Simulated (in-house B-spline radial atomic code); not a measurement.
## Ra IX (Ra8+): [Kr] (4d3/2)3 (4d5/2)6 4f14 5s2 5p6 (5d3/2)4 (5d5/2)5 6s2 6p2 (with a hole in an inner shell)

All numbers are computed (Dirac-Hartree-Fock, average of the jj configuration; Fermi nucleus of rms radius 5.7211 fm) with a B-spline radial code for spherical atoms, not measured.

Effective charges: Z_r = [3n² - l(l+1)]/(2<r>) from the radius, Z_e = n√(-2ε) from the energy, and Slater's rules. Values are occupation-weighted means over j. An effective charge above Z reflects the relativistic contraction of the inner shells.

```json
{"shell": "1s", "electrons": "2", "ε (eV)": "-104790", "<r> (bohr)": "0.01457", "Z_r": "102.98", "Z_e": "87.76", "Slater": "87.70"}
{"shell": "2s", "electrons": "2", "ε (eV)": "-19536", "<r> (bohr)": "0.06043", "Z_r": "99.29", "Z_e": "75.79", "Slater": "83.85"}
{"shell": "2p", "electrons": "6", "ε (eV)": "-16734", "<r> (bohr)": "0.05571", "Z_r": "89.76", "Z_e": "70.14", "Slater": "83.85"}
{"shell": "3s", "electrons": "2", "ε (eV)": "-5028.6", "<r> (bohr)": "0.157", "Z_r": "86.01", "Z_e": "57.67", "Slater": "76.75"}
{"shell": "3p", "electrons": "6", "ε (eV)": "-4217.1", "<r> (bohr)": "0.1595", "Z_r": "78.35", "Z_e": "52.82", "Slater": "76.75"}
{"shell": "3d", "electrons": "10", "ε (eV)": "-3353", "<r> (bohr)": "0.1464", "Z_r": "71.73", "Z_e": "47.10", "Slater": "66.85"}
{"shell": "4s", "electrons": "2", "ε (eV)": "-1373.9", "<r> (bohr)": "0.3424", "Z_r": "70.08", "Z_e": "40.20", "Slater": "60.25"}
{"shell": "4p", "electrons": "6", "ε (eV)": "-1098.8", "<r> (bohr)": "0.3643", "Z_r": "63.13", "Z_e": "35.95", "Slater": "60.25"}
{"shell": "4d", "electrons": "9", "ε (eV)": "-772.05", "<r> (bohr)": "0.3824", "Z_r": "54.92", "Z_e": "30.13", "Slater": "49.20"}
{"shell": "4f", "electrons": "14", "ε (eV)": "-433.82", "<r> (bohr)": "0.382", "Z_r": "47.12", "Z_e": "22.59", "Slater": "38.45"}
{"shell": "5s", "electrons": "2", "ε (eV)": "-388.32", "<r> (bohr)": "0.7242", "Z_r": "51.78", "Z_e": "26.71", "Slater": "31.20"}
{"shell": "5p", "electrons": "6", "ε (eV)": "-299.61", "<r> (bohr)": "0.8045", "Z_r": "45.37", "Z_e": "23.46", "Slater": "31.20"}
{"shell": "5d", "electrons": "9", "ε (eV)": "-190.68", "<r> (bohr)": "0.9393", "Z_r": "36.73", "Z_e": "18.72", "Slater": "18.20"}
{"shell": "6s", "electrons": "2", "ε (eV)": "-134.28", "<r> (bohr)": "1.498", "Z_r": "36.04", "Z_e": "18.85", "Slater": "13.50"}
{"shell": "6p", "electrons": "2", "ε (eV)": "-109.82", "<r> (bohr)": "1.7", "Z_r": "31.17", "Z_e": "17.05", "Slater": "13.50"}
```

The least bound orbital is 6p3/2 at -106.6 eV, and it is also the most diffuse (<r> = 1.744 bohr). The part-filled 4d shell lies below the filled 6s shell in orbital energy.

For the 1s electron the small component carries 11.5 % of the norm, the zero-frequency Breit interaction raises the level by 437.7 eV, self-energy by 293 eV, and vacuum polarisation lowers it by 68.55 eV.

Cost: the run behind this took 2.2 s on one thread (processor not recorded).
